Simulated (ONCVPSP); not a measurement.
# Logarithmic derivatives: thorium (Th), ONCV

* Element: thorium
* Generator: ONCVPSP 4.0.1
* Type: optimised norm-conserving Vanderbilt (ONCV)
* Functional: PBEsol
* Relativity: scalar-relativistic
* Frozen core: [Xe] 4f14 5d10
* Valence charge: 12
* Reference configuration: 6s2 6p6 6d2 7s1 (charge +1)
* Partial waves: 6s+7s: rc 2.35 bohr, ncon 4, nbas 7, qcut 3.9 1/bohr, 3 projectors, debl 0.6 Ha; 6p: rc 1.75 bohr, ncon 3, nbas 7, qcut 4.7 1/bohr, 1 projector; 6d: rc 3.60 bohr, ncon 4, nbas 9, qcut 5.2 1/bohr, 2 projectors, debl 0.7 Ha; f scattering state at 0.31 Ha: rc 3.55 bohr, ncon 4, nbas 9, qcut 3.1 1/bohr, 2 projectors, debl 2.7 Ha
* Local potential: polynomial inside 1.65 bohr (lpopt 4, dvloc0 2 Ha)
* Core correction: Teter function, fcfact 5.5, rcfact 1.7

In the f channel the program set the typed energies aside and used -0.361, 2.339 Ha.

The phase is arctan(r·R′/R) of the radial function R(r), unwrapped; energies in Ha, scanned from -3 to 5 Ha. A pole is an energy at which the radial function vanishes at the test radius. The pseudo phase is shifted by a multiple of π to meet the all-electron one at the reference energy, and phase errors are pseudo minus all-electron; the curves can meet again beyond the range given. Levels narrower than the energy grid can be missing from the lists of poles.

```
channel  radius (bohr)  reference energy (Ha)  poles, all-electron      poles, pseudo  unbroken range about the reference energy with phases within 0.05 rad  phase error 1 Ha above the reference energy (rad)
      s           2.38                  -0.35          -1.64, 3.38        -1.64, 3.39                                                        the whole range                                             +0.000
      p           1.78                  -1.08                 1.75               1.08                                                              below 1.0                                             -0.014
      d           3.64                  -0.32    -0.10, 1.83, 4.81  -0.10, 1.80, 3.95                                                              below 2.5                                             -0.001
      f           3.60                  -0.36    -0.33, 1.07, 3.33  -0.32, 2.54, 4.18                                                           -0.4 to -0.3                                             +2.642
```

Note: ghosts flagged at negative energy: s at -1703.9 eV; GHOST(+) flagged for f at 68.8 eV, s at 253.8 eV. A true bound ghost makes a file unfit for plane-wave use.

Phases in the f channel:

| E (Ha) | all-electron | pseudo |
| --- | --- | --- |
| -2.98 | 1.441 | 1.455 |
| -2.76 | 1.435 | 1.452 |
| -2.54 | 1.428 | 1.447 |
| -2.32 | 1.421 | 1.443 |
| -2.10 | 1.411 | 1.437 |
| -1.88 | 1.401 | 1.431 |
| -1.66 | 1.387 | 1.424 |
| -1.44 | 1.370 | 1.416 |
| -1.22 | 1.347 | 1.406 |
| -1.00 | 1.315 | 1.392 |
| -0.78 | 1.262 | 1.371 |
| -0.56 | 1.137 | 1.319 |
| -0.34 | -1.533 | -1.500 |
| -0.12 | -2.030 | -1.731 |
| 0.10 | -2.612 | -1.772 |
| 0.32 | -3.913 | -1.807 |
| 0.54 | -4.415 | -1.846 |
| 0.76 | -4.587 | -1.898 |
| 0.98 | -4.681 | -1.976 |
| 1.20 | -4.753 | -2.109 |
| 1.42 | -4.832 | -2.373 |
| 1.64 | -4.961 | -2.969 |
| 1.86 | -5.382 | -3.779 |
| 2.08 | -7.083 | -4.219 |
| 2.30 | -7.573 | -4.434 |
| 2.52 | -7.702 | -4.662 |
| 2.74 | -7.764 | -7.597 |
| 2.96 | -7.804 | -7.703 |
| 3.18 | -7.835 | -7.750 |
| 3.40 | -7.863 | -7.782 |
| 3.62 | -7.890 | -7.807 |
| 3.84 | -7.921 | -7.827 |
| 4.06 | -7.964 | -7.845 |
| 4.28 | -8.038 | -7.862 |
| 4.50 | -8.228 | -7.877 |
| 4.72 | -9.367 | -7.893 |
| 4.94 | -10.599 | -7.909 |

Time and hardware: the ONCVPSP run behind this needed 4.8 s of wall time on one thread (processor not recorded).
